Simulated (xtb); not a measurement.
Species: C₃H₃NO, SMILES `CC(=O)C#N` (charge 0, multiplicity 1).

Q: Give a relaxed geometry from GFN2-xTB in xtb.

A: This is not unique; one that fits is the end point of this relaxation (other conformers can exist; outside a Z-matrix the atoms follow the SMILES, hydrogens last).
Cartesian coordinates (Å) in one orientation:
```xyz
8

C     -0.918    -0.258     0.079
C      0.269     0.654    -0.041
O      0.232     1.855    -0.074
C      1.523    -0.089    -0.116
N      2.495    -0.689    -0.174
H     -0.953    -0.926    -0.780
H     -0.816    -0.874     0.972
H     -1.833     0.327     0.133
```
